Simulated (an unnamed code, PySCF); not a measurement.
This unnamed-code input computes a BLYP/def2-TZVPD energy:

Unnamed-code input:
```yaml
crystal:
  periodic: [false, false, false]
  atoms:
    - {symbol: Sb, position_ang: [-0.00000000, -0.00000000, -1.02416695]}
    - {symbol: Br, position_ang: [0.00000000, 0.00000000, 1.49235756]}
basis:
  gaussian:
    orbitals: def2-TZVPD
hamiltonian:
  xc: {name: BLYP}
magnetization: {spin_polarized: true, initial_magnetization: 2}
output: {forces: true}
```

Q: Write the same calculation for PySCF and say what it gives.

A: 
```python
from pyscf import gto, scf, dft

mol = gto.M(
    atom='''
    Sb   -0.00000000   -0.00000000   -1.02416695
    Br    0.00000000    0.00000000    1.49235756
    ''',
    basis='def2-tzvpd',
    ecp='def2-tzvp',
    charge=0,
    spin=2,
    symmetry='C2v',
    verbose=4,
)

mf = dft.UKS(mol, xc='blyp').density_fit(auxbasis='def2-universal-jkfit')
mf.grids.level = 3
mf.conv_tol = 1e-9
mf.max_cycle = 100
mf.max_memory = 1500
mf.kernel()
if not mf.converged:
    mf = mf.newton()
    mf.kernel(mf.make_rdm1())
mf.analyze()
```
It gives -2814.40996 Eh, and the unnamed code -2814.40993 Eh, a difference of 0.03 mEh, from the treatment of integrals and grids.
